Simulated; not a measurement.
Reaction (substitution at a C–C bond): `CC(C)(C)[NH][Sn]([Cl])([Cl])[Cl]` + `C[Se][SiH2]O` → `CO[SiH2][Se]C` + `CC(C)[NH][Sn]([Cl])([Cl])[Cl]`

Program: an electronic-structure code. Geometries: PBE0-D4/def2-TZVP. ΔE: electronic, gas phase. CBS: MP2 limit from def2 TZ/QZ plus the TZ coupled-cluster correction, frozen cores. Functionals use def2-TZVPP. B3LYP here is the variant with VWN-RPA as its local correlation; programs differ in this. Elements past krypton have def2 core potentials. For Se, Sn outer-core shells are correlated without core-valence functions, which leaves a few kJ/mol of doubt a bond. Scalar relativity is left out up to krypton. Each species was taken in one conformer, which may not be the lowest.

`CC(C)(C)[NH][Sn]([Cl])([Cl])[Cl]`:

Cartesian coordinates in Å:
```
C 0.663 -1.298 0.354
C -0.397 -0.372 -0.225
C -0.094 -0.075 -1.691
C -1.773 -1.021 -0.099
N -0.436 0.856 0.583
Sn 1.197 1.805 1.210
Cl 3.008 1.888 -0.232
Cl 2.013 0.887 3.156
Cl 0.536 3.968 1.653
H 0.663 -2.253 -0.174
H 1.669 -0.877 0.241
H 0.480 -1.487 1.413
H -0.104 -0.991 -2.287
H -0.843 0.604 -2.109
H 0.888 0.391 -1.801
H -1.815 -1.947 -0.677
H -1.995 -1.246 0.946
H -2.552 -0.354 -0.478
H -1.107 1.524 0.218
```

`C[Se][SiH2]O`:

```xyz
10

C     0.457   -0.633    1.614
Se    0.184   -1.646   -0.040
Si   -0.118    0.134   -1.385
O    -1.449    0.987   -0.917
H    -0.423   -0.031    1.826
H     1.344   -0.008    1.530
H     0.600   -1.366    2.406
H    -0.270   -0.428   -2.749
H     1.057    1.049   -1.329
H    -1.382    1.942   -0.957
```

`CO[SiH2][Se]C`:

```xyz
13

C    -0.334   -1.077    1.627
O    -1.349   -1.125    0.652
Si   -1.189   -0.473   -0.843
Se   -0.629    1.725   -0.872
C     1.317    1.506   -0.800
H    -0.672   -1.637    2.500
H    -0.130   -0.045    1.931
H     0.597   -1.529    1.263
H    -0.109   -1.179   -1.589
H    -2.515   -0.614   -1.481
H     1.748    2.449   -1.131
H     1.625    0.709   -1.474
H     1.640    1.292    0.216
```

`CC(C)[NH][Sn]([Cl])([Cl])[Cl]`:

Cartesian coordinates in Å:
```
C 0.213 -1.341 0.608
C 0.491 -0.314 -0.473
C 1.982 -0.137 -0.700
N -0.067 0.983 -0.077
Sn -1.987 1.141 0.439
Cl -3.396 -0.287 -0.715
Cl -2.330 0.710 2.671
Cl -2.622 3.317 0.027
H 0.662 -2.300 0.346
H 0.623 -1.010 1.565
H -0.860 -1.520 0.737
H 0.040 -0.673 -1.410
H 2.469 0.195 0.220
H 2.434 -1.080 -1.017
H 2.178 0.605 -1.479
H 0.169 1.711 -0.742
```

| level | ΔE (kJ/mol) | difference from CCSD(T)/CBS |
| --- | --- | --- |
| r2SCAN-D4 | 59.5 | -6.3 |
| PBE0-D4 | 58.5 | -7.3 |
| B3LYP-D4 | 52.3 | -13.5 |
| ωB97X-V | 57.5 | -8.3 |
| ωB97M-V | 61.2 | -4.6 |
| B2PLYP | 54.1 | -11.7 |
| r2SCAN | 58.2 | -7.6 |
| B3LYP | 45.1 | -20.7 |
| HF/def2-TZVPP | 42.5 | -23.3 |
| SCS-MP2/def2-TZVPP | 62.9 | -2.9 |
| CCSD/def2-TZVPP | 61.1 | -4.7 |
| HF/def2-QZVPP | 42.0 | -23.8 |
| MP2/def2-QZVPP | 72.2 | 6.4 |
| SCS-MP2/def2-QZVPP | 64.1 | -1.7 |
| HF/CBS(def2) | 41.9 | -23.9 |
| CCSD/CBS(def2) | 63.4 | -2.4 |
| CCSD(T)/CBS | 65.8 | 0 |

Largest T1 diagnostic among the species: 0.011.

In def2-TZVPP, CCSD(T) changes the Hartree–Fock value by +20.9 kJ/mol (the triples alone add +2.4 kJ/mol) and MP2 changes it by +28.5 kJ/mol. From PBE to PBE0 (25 % exact exchange), in def2-TZVPP and without D4, ΔE moves by +3.6 kJ/mol. The D4 term adds +7.2 kJ/mol with B3LYP and +4.0 kJ/mol with PBE0; it sums over pairs of atoms, weighted by their polarisabilities, and B3LYP, whose exchange is more repulsive, gets the larger term.

CCSD(T)/CBS has its own doubt, a few kJ/mol and more with outer-core shells, so smaller differences from it don't rank the levels.

Wall-clock times of runs on species here (10 to 19 atoms): PBE0-D4/def2-TZVPP single point (4 runs), 2.5 to 3.5 s each on 2 to 6 threads, plus one NVIDIA H100 GPU for 3 of the runs; B97M-V/def2-TZVPP single point (2 runs), 3.3 to 5.5 s each on one NVIDIA H100 GPU, with 4 to 6 threads; wB97X-V/def2-TZVPP single point (4 runs), 4.9 to 6.5 s each on 2 to 6 threads, plus one NVIDIA H100 GPU for 3 of the runs; wB97M-V/def2-TZVPP single point (4 runs), 4 to 9.5 s each on 2 to 6 threads, plus one NVIDIA H100 GPU for 3 of the runs; CCSD(T)/def2-TZVPP single point (4 runs), 5.5 s to 2 min each on 2 to 6 threads, plus one NVIDIA H100 GPU for 3 of the runs; PBE0-D4/def2-TZVP vibrational analysis, 2.9 min on one NVIDIA H100 GPU, with 4 threads. They ran on AMD EPYC 7R13 or Arm Neoverse V2 (where recorded). Some hosts and some GPUs were shared with other jobs. The program was a development build.
